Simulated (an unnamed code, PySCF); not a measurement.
Species: C5H6N, net charge 0, doublet state. SMILES: Cc1cc[c][nH]1
Geometry: optimised at B3LYP-D3(BJ)/def2-TZVP (unnamed code).

Dipole moments at this geometry, in debye (magnitudes).

```csv
level,program,dipole (D)
B3LYP/def2-TZVPD,unnamed code,2.01
PBE0/def2-TZVPD,unnamed code,2.03
TPSSh/def2-TZVPD,PySCF,2.01
M06-2X/def2-TZVPD,PySCF,2.01
wB97X-V/def2-TZVPD,unnamed code,___
```

Q: What belongs in the gaps?

A: 
- wB97X-V/def2-TZVPD, dipole (D): 2.06
